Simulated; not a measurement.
A set of 12 reactions (group exchange), with CCSD(T)/CBS values in kJ/mol:

```csv
reaction,ΔE
`[OH][InH][Cl]` + `ClBCl` → `[OH][InH][B](Cl)Cl` + HCl,130.5
`C#[C][GeH2][CH2]Cl` + CH₃OH → `Cl[CH2][GeH3]` + `C#CCO`,39.8
`O[SiH2]/C=C/[SeH]` + `CBO` → `CB(O)[SeH]` + `C=C[SiH2]O`,-96.1
`[CH3][Ge]([Cl])([Cl])[Cl]` + `N1[SiH2]P1` → `C[SiH]1NP1` + `[Cl][GeH]([Cl])[Cl]`,4.2
`[CH3][AlH][SiH2][AlH2]` + `C[SiH2]Cl` → `C[SiH](Cl)[SiH2][AlH2]` + `[CH3][AlH2]`,-9.1
`O[CH2][Al]([SH])[Br]` + `C=CCCl` → `[SH][Al]([Cl])[Br]` + `C=CCCO`,-212.6
`C#[C][AlH][F]` + `[NH2][Al]([OH])[SH]` → `[OH][Al]([SH])[AlH][F]` + `C#CN`,201.7
`O=[CH][Ga]([OH])[OH]` + `[InH3]` → `O=[CH][InH2]` + `[OH][GaH][OH]`,0.1
`O=[CH][SnH3]` + `C/C=[CH]/[AlH2]` → `[AlH2]/[CH]=[CH]/[SnH3]` + `CC=O`,-29.0
`C[SiH](N)[TeH]` + `C/C=N/C` → `C/C=N\C[TeH]` + `C[SiH2]N`,111.4
`CB(F)[SeH]` + CH₃OH → `OC[SeH]` + `CBF`,106.7
`[GeH3]/[N]=C1\O[SiH2]1` + `C#N` → `N#[C][GeH3]` + `N=C1O[SiH2]1`,-11.5
```

Calculated with an electronic-structure code (gas phase, PBE0-D4/def2-TZVP geometries, no zero-point term in ΔE). CCSD(T)/CBS is the MP2 limit (def2-TZVPP, def2-QZVPP) plus CCSD(T) − MP2 in def2-TZVPP, frozen cores. This one scheme is used for every species. Double bonds are as drawn, so ΔE can hold a change between cis and trans. DFT in def2-TZVPP. B3LYP here is the variant with VWN-RPA as its local correlation; programs differ in this. def2 core potentials past Kr. For Br, Ga, Ge, In, Se, Sn, Te outer-core shells are correlated without core-valence functions, which leaves a few kJ/mol of doubt a bond. Scalar relativity is left out up to krypton. One conformer a species, not always the lowest. Close contacts that the SMILES don't draw, and that count in the energies: Al···Cl 2.52 Å in `C[SiH](Cl)[SiH2][AlH2]`.

(1) Give the mean, mean absolute and largest difference (level minus CCSD(T)/CBS, kJ/mol) for: PBE-D4, r2SCAN-D4, ωB97X-V, B2PLYP, PBE, r2SCAN, PBE0, B3LYP, MP2/def2-TZVPP, MP2/def2-QZVPP, SCS-MP2/def2-QZVPP, HF/CBS(def2), MP2/CBS(def2), CCSD/CBS(def2). (Best estimate.)

The largest T1 diagnostic in the set is 0.017, for `O=[CH][InH2]` (customary mark 0.02).

CCSD(T)/CBS is a level of theory with its own doubt, and the functionals carry their triple-zeta basis error, so these figures describe this set and don't rank the functionals.

Answers

(1) Computed: 
```csv
level,mean,mean absolute,largest
PBE-D4,-3.9,10.0,-45.3
r2SCAN-D4,-0.7,4.4,-12.3
ωB97X-V,-1.2,4.9,-17.7
B2PLYP,1.5,4.0,7.4
PBE,-3.3,10.8,-46.4
r2SCAN,-0.6,4.5,-12.4
PBE0,-2.5,8.1,-37.2
B3LYP,1.0,8.3,-18.2
MP2/def2-TZVPP,1.4,3.7,10.9
MP2/def2-QZVPP,1.3,3.5,12.5
SCS-MP2/def2-QZVPP,2.0,3.0,10.9
HF/CBS(def2),4.8,8.8,37.7
MP2/CBS(def2),1.2,3.8,12.8
CCSD/CBS(def2),0.6,1.6,4.1
```

Wall times of runs on species here (2 to 13 atoms): PBE-D4/def2-TZVPP single point (47 runs), 0.25 to 17 s each on 2 to 4 threads; r2SCAN-D4/def2-TZVPP single point (47 runs), 0.6 to 29 s each on 2 to 4 threads; wB97X-V/def2-TZVPP single point (47 runs), 0.6 to 32 s each on 2 to 4 threads; MP2/def2-QZVPP single point (36 runs), 5.5 s to 1.7 min each on 2 to 4 threads; PBE0-D4/def2-TZVP relaxation (47 runs), 0.65 s to 2.8 min each on 2 to 4 threads, plus one NVIDIA H100 GPU for one of the runs; PBE0-D4/def2-TZVP vibrational analysis (39 runs), 1.5 s to 4.8 min each on 2 to 4 threads, plus one NVIDIA H100 GPU for one of the runs. They ran on various AMD EPYC, Arm Neoverse and Intel Xeon processors (where recorded). Some hosts and some GPUs were shared, and the program was a development build.
